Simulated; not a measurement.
Consider the ligand exchange at the Al–C bond: `B[CH]([AlH2])BN` + `C[SiH](N)Cl` → `C[SiH](Cl)[NH][AlH2]` + `BCBN`.

Program: an electronic-structure code. Geometries: PBE0-D4/def2-TZVP. ΔE: electronic, gas phase. CBS: MP2 limit from def2 TZ/QZ plus the TZ coupled-cluster correction, frozen cores. Functionals use def2-TZVPP. Each species was taken in one conformer, which may not be the lowest.

`B[CH]([AlH2])BN`:

```xyz
13

B     1.654    0.127    0.829
C     0.148    0.142    0.848
Al   -0.033    1.598   -0.539
B    -0.510   -0.631   -0.306
N    -1.397   -1.696   -0.276
H     2.247   -0.052   -0.203
H     2.296    0.310    1.825
H    -0.366    0.229    1.803
H     1.178    2.146   -1.392
H    -1.465    2.274   -0.616
H    -0.275   -0.202   -1.458
H    -1.809   -2.099   -1.098
H    -1.668   -2.145    0.583
```

`C[SiH](N)Cl`:

Cartesian coordinates in Å:
```
C 0.523 -0.918 -0.933
Si -0.592 -0.019 0.244
N 0.063 1.514 0.609
Cl -0.832 -1.247 1.907
H 0.122 -1.908 -1.160
H 0.626 -0.357 -1.864
H 1.516 -1.053 -0.496
H -1.962 0.198 -0.273
H 1.034 1.599 0.866
H -0.497 2.191 1.102
```

`C[SiH](Cl)[NH][AlH2]`:

Z-matrix (Å, degrees):
```
C
Si 1 1.856
H 1 1.093 2 110.7
H 1 1.092 2 110.7 3 119.6
H 1 1.093 2 110.4 3 -120.1
Cl 2 2.076 1 106.5 3 -62.7
N 2 1.713 1 113.0 3 59.5
H 2 1.481 1 112.7 3 -178.9
Al 7 1.787 2 128.7 1 138.0
H 7 1.013 2 114.8 1 -47.1
H 9 1.582 7 117.3 2 177.4
H 9 1.579 7 117.9 2 -3.6
```

`BCBN`:

```xyz
11

B    -0.298    1.598    0.318
C    -0.296    0.525   -0.785
B     0.625   -0.615   -0.172
N     0.074   -1.698    0.504
H    -1.198    1.668    1.108
H     0.633    2.340    0.456
H    -1.287    0.129   -1.019
H     0.215    0.871   -1.689
H     1.819   -0.558   -0.252
H     0.631   -2.436    0.899
H    -0.917   -1.824    0.633
```

```
             level  ΔE (eV)
           ωB97X-V    -0.54
     HF/def2-TZVPP    -0.87
     HF/def2-QZVPP    -0.87
SCS-MP2/def2-QZVPP    -0.61
```

(1) What does CCSD(T)/CBS give? (An estimate is asked.)

Largest T1 diagnostic among the species: 0.013.

Results:

(1) The calculation gave: -0.53 eV. The listed levels differ from it by -0.01, -0.34, -0.34, -0.08 eV.

From PBE to PBE0 (25 % exact exchange), in def2-TZVPP and without D4, ΔE moves by −0.04 eV. In def2-TZVPP, CCSD(T) changes the Hartree–Fock value by +0.31 eV (the triples alone add +0.05 eV) and MP2 changes it by +0.32 eV.

CCSD(T)/CBS has its own doubt, a few kJ/mol and more with outer-core shells, so smaller differences from it don't rank the levels.

Wall times of runs on species here (10 to 13 atoms): PBE0-D4/def2-TZVPP single point (4 runs), 3 to 5.5 s each on 2 to 4 threads; wB97X-V/def2-TZVPP single point (4 runs), 8 to 13 s each on 2 to 4 threads; MP2/def2-QZVPP single point (4 runs), 25 to 40 s each on 2 to 4 threads; PBE0-D4/def2-TZVP relaxation (4 runs), 21 to 85 s each on 2 to 4 threads, plus one NVIDIA H100 GPU for one of the runs; PBE0-D4/def2-TZVP vibrational analysis (2 runs), 95 s to 2.4 min each on 2 threads, plus one NVIDIA H100 GPU for one of the runs; CCSD(T)/def2-TZVPP single point (4 runs), 6 s to 4.4 min each on 2 to 4 threads, plus one NVIDIA H100 GPU for one of the runs. They ran on various AMD EPYC and Arm Neoverse processors (where recorded). Some hosts and some GPUs were shared, so the times are rough. The program was a development build.
